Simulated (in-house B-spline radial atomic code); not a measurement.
Total energies of neutral atoms against the large-Z expansion E = -0.768745 Z^(7/3) + Z²/2 - 0.269900 Z^(5/3) hartree (Thomas-Fermi, Scott, and Dirac-Schwinger terms). The Hartree-Fock values are computed with a radial B-spline atomic code at the basis-set limit: non-relativistic, point nucleus, average of the ground configuration.

```json
{"atom": "Pb", "Thomas-Fermi": "-22456.80", "three terms": "-19512.53", "Hartree-Fock": "-19523.991", "three terms less HF": "11.46"}
{"atom": "Bi", "Thomas-Fermi": "-23101.02", "three terms": "-20082.77", "Hartree-Fock": "-20095.530", "three terms less HF": "12.76"}
{"atom": "Po", "Thomas-Fermi": "-23755.67", "three terms": "-20662.52", "Hartree-Fock": "?", "three terms less HF": "?"}
{"atom": "At", "Thomas-Fermi": "-24420.79", "three terms": "-21251.80", "Hartree-Fock": "-21266.882", "three terms less HF": "15.08"}
{"atom": "Rn", "Thomas-Fermi": "-25096.43", "three terms": "-21850.67", "Hartree-Fock": "-21866.772", "three terms less HF": "16.10"}
{"atom": "Fr", "Thomas-Fermi": "-25782.63", "three terms": "-22459.17", "Hartree-Fock": "-22475.859", "three terms less HF": "16.69"}
{"atom": "Ra", "Thomas-Fermi": "-26479.42", "three terms": "-23077.33", "Hartree-Fock": "-23094.304", "three terms less HF": "16.98"}
{"atom": "Ac", "Thomas-Fermi": "-27186.86", "three terms": "-23705.19", "Hartree-Fock": "-23722.192", "three terms less HF": "17.00"}
{"atom": "Th", "Thomas-Fermi": "-27904.97", "three terms": "-24342.80", "Hartree-Fock": "-24359.601", "three terms less HF": "16.80"}
{"atom": "Pa", "Thomas-Fermi": "-28633.79", "three terms": "-24990.20", "Hartree-Fock": "?", "three terms less HF": "?"}
```

Problem. What is the Hartree-Fock energy of Po?

Solution. -20676.481 hartree; the three-term formula lies 13.96 hartree (0.07 %) above it.

Problem. What is the Hartree-Fock energy of Pa?

Solution. -25007.050 hartree; the three-term formula lies 16.85 hartree (0.07 %) above it.

Problem. How good is each level?

Solution. Over these atoms Thomas-Fermi alone overbinds by 14.5 to 15.0 %, and the three-term formula is within 0.08 %; what remains oscillates with the shell structure.

Timing: 10 timed runs behind this took 0.1 to 0.16 s of wall time each (median 0.11 s), on one thread (processor not recorded).
